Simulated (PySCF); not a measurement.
**Calculated NMR data**

- coordinates at the GFN2-xTB level
- shielding tensors at PBE0/pcSseg-1 (GIAO)
- run in PySCF
- one conformer, relativity neglected, in vacuum, averaged over atoms made equivalent by symmetry, fast rotation or ring inversion

δ = σ(ref) − σ, references computed at the same level: ¹H, ¹³C against TMS. Splittings of carbon signals by F and P are missing where no couplings were computed. Where no couplings were computed, multiplicities follow the n + 1 count of equivalent neighbours, and m marks all less simple cases (inequivalent or close neighbours, rings, F or P nearby). Shifts are as computed. Against solution values, carbons near 30 ppm lie about +3 ppm off and those near 130 ppm about +5 ppm. Of 1211 compounds with measured shifts, 218 miss one by over three times the rms of a fit or turn the order of signals round; such compounds aren't used in these exercises.

Compound 1 (C$_{6}$H$_{8}$NOP). ¹H NMR (600 MHz, computed): δ 8.96 (m, 1H), 8.60 (m, 1H), 4.13 (s, 3H), 2.86 (s, 3H). ¹³C{¹H} NMR (computed): δ 195.0 (C), 158.4 (C), 149.5 (CH), 147.2 (CH), 60.1 (CH3), 29.3 (CH3). Structure: SMILES COc1cnc(C)cp1.

Compound 2 (C$_{6}$H$_{11}$NSi). ¹H NMR (600 MHz, computed): δ 4.30 (m, 1H), 4.23 (m, 1H), 2.29 (m, 1H), 2.22 (m, 1H), 2.00 (m, 1H), 1.88 (m, 1H), 1.69 (m, 1H), 1.46 (m, 1H), 1.31 (m, 1H), 1.22 (m, 1H), 0.99 (m, 1H). ¹³C{¹H} NMR (computed): δ 126.5 (C), 31.7 (CH2), 29.0 (CH2), 28.3 (CH2), 10.3 (CH), 9.2 (CH2). Structure: `N#C[C@H]1CCCC[SiH2]1`.

Compound 3 (C$_{6}$H$_{11}$NSi). ¹H NMR (600 MHz, computed): δ 8.35 (s, 1H), 6.58 (m, 1H), 6.17 (br s, 1H), 5.96 (br s, 1H), 5.32 (m, 1H), 5.27 (m, 1H), 4.57 (d, 2H), 4.18 (s, 3H). ¹³C{¹H} NMR (computed): δ 169.3 (CH), 153.3 (C), 146.9 (CH), 137.9 (CH2), 121.3 (CH2), 62.1 (CH2). Structure: `C=CC/N=C\C(=C)[SiH3]`.

Compound 4 (C$_{6}$H$_{11}$NSi). ¹H NMR (600 MHz, computed): δ 5.12 (m, 1H), 3.05 (m, 1H), 1.82 (m, 2H), 1.76 (m, 2H), 1.11 (m, 3H), 0.98 (m, 2H). ¹³C{¹H} NMR (computed): δ 130.0 (C), 20.0 (CH2), 18.7 (CH), 11.9 (CH2), 9.2 (CH3). Structure: `C(C)[Si@H]1C[C@H](C#N)C1`.

Timing: 4 timed runs behind this (PBE0/pcSseg-1 NMR shielding; inputs of 17 to 19 atoms) needed 26 to 84 s of wall time each, on one thread of various Arm Neoverse and Intel Xeon processors. The hosts were shared, so the times are rough.
